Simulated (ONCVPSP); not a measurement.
**Pr ONCV: all-electron and pseudo phase curves**

```
Element                 : Pr
Generator               : ONCVPSP 4.0.1
Type                    : optimised norm-conserving Vanderbilt (ONCV)
Functional              : LDA (Perdew-Zunger)
Relativity              : fully relativistic
Frozen core             : [Xe] 4f2
Valence charge          : 3
Reference configuration : 5d2 6s1
Partial waves           : 6s: rc 3.50 bohr, ncon 4, nbas 7, qcut 1.5 1/bohr, 2 projectors, debl 0.6 Ha; p scattering state at 0.42 Ha: rc 4.25 bohr, ncon 3, nbas 7, qcut 2.3 1/bohr, 3 projectors, debl 1 Ha; 5d: rc 3.10 bohr, ncon 3, nbas 8, qcut 5.5 1/bohr, local; f scattering state at 0.16 Ha: rc 3.10 bohr, ncon 4, nbas 9, qcut 3.5 1/bohr, 2 projectors, debl 3.7 Ha
Local potential         : the d channel
Core correction         : Teter function, fcfact 1.75, rcfact 1.75
```

Open shells are filled in proportion to 2j + 1.

In the p channel the program set the typed energies aside and used 0.050, 1.050, 2.050 Ha (j = l + 1/2; the other j can differ).

The phase is arctan(r·R′/R) of the radial function R(r), unwrapped; energies in Ha, scanned from -2 to 5 Ha. A pole is an energy at which the radial function vanishes at the test radius. The pseudo phase is shifted by a multiple of π to meet the all-electron one at the reference energy, and phase errors are pseudo minus all-electron; the curves can meet again beyond the range given. Levels narrower than the energy grid can be missing from the lists of poles. n/a: not evaluated, since a narrow level or a reset projector energy made the automatic matching unsafe.

**Question.** For each channel, where are the poles, and over which energies does the pseudopotential scatter like the atom?

**Answer.**

```csv
channel,radius (bohr),reference energy (Ha),"poles, all-electron","poles, pseudo",unbroken range about the reference energy with phases within 0.05 rad,phase error 1 Ha above the reference energy (rad)
s,3.55,-0.13,"-1.48, 0.64, 3.30","0.64, 2.32, 4.69",-1.4 to 1.4,-0.000
p3/2,4.32,0.05,"-0.78, 0.53, 2.25, 4.69","0.52, 2.25, 4.18",-0.7 to 1.8,-0.000
p1/2,4.32,0.05,"0.46, 2.15, 4.56","0.46, 2.15, 4.24",n/a,n/a
d5/2,3.15,-0.08,"0.27, 2.69","0.26, 2.53",below 0.8,-0.082
d3/2,3.15,-0.09,"0.25, 2.65","0.26, 2.53",below 1.0,-0.008
f7/2,3.15,0.16,"-0.16, 1.48, 4.04","0.99, 4.04",0.0 to 0.3,-0.196
f5/2,3.15,0.16,"-0.17, 1.48, 4.03","1.03, 4.03",0.0 to 0.3,-0.172
```

Note: no bound ghost flagged; GHOST(+) flagged for p3/2 at 50.7 eV, p1/2 at 54.0 eV.

Phases in the s channel:

| E (Ha) | all-electron | pseudo |
| --- | --- | --- |
| -1.98 | 1.383 | -1.752 |
| -1.62 | 1.331 | -1.780 |
| -1.26 | -1.807 | -1.824 |
| -0.90 | -1.900 | -1.909 |
| -0.54 | -2.142 | -2.149 |
| -0.18 | -3.523 | -3.524 |
| 0.18 | -4.484 | -4.483 |
| 0.54 | -4.680 | -4.680 |
| 0.90 | -4.792 | -4.793 |
| 1.26 | -4.941 | -4.957 |
| 1.62 | -5.623 | -6.449 |
| 1.98 | -7.453 | -7.699 |
| 2.34 | -7.699 | -7.860 |
| 2.70 | -7.781 | -8.020 |
| 3.06 | -7.829 | -9.322 |
| 3.42 | -7.867 | -10.753 |
| 3.78 | -7.905 | -10.887 |
| 4.14 | -7.958 | -10.942 |
| 4.50 | -8.070 | -10.979 |
| 4.86 | -8.738 | -11.011 |

Time and hardware: the ONCVPSP run behind this took 7.8 s (wall time) on one thread (processor not recorded).
